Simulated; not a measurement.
All-electron atom: Pa3+ in [Rn] 5f2 (the NIST ground configuration). All-electron calculation, Dirac Kohn-Sham, PBE, spin-unpolarised, spherical densities, finite nucleus; open shells fill j = l - 1/2 first; Fermi nuclear charge, rms radius 5.6995 fm. Program: a radial shooting solver on a logarithmic mesh with Libxc functionals.

Spin-orbit splittings of the eigenvalues, e(l+1/2) - e(l-1/2), with zeta = 2 splitting/(2l+1) and mean radii in bohr:

shell,occ.,splitting (eV),zeta (eV),<r> j=l-1/2,<r> j=l+1/2
2p,6,3625,2417,0.04660,0.05669
3p,6,832.7,555.1,0.1406,0.1588
3d,10,170.0,67.99,0.1370,0.1424
4p,6,215.8,143.9,0.3242,0.3605
4d,10,39.83,15.93,0.3579,0.3688
4f,14,10.27,2.933,0.3597,0.3651
5p,6,50.18,33.46,0.7118,0.7910
5d,10,7.400,2.960,0.8917,0.9202
5f,2,0.7489,0.2140,1.478,1.514
6p,6,8.420,5.613,1.677,1.887

The run behind this needed 0.18 s on one thread (processor not recorded).
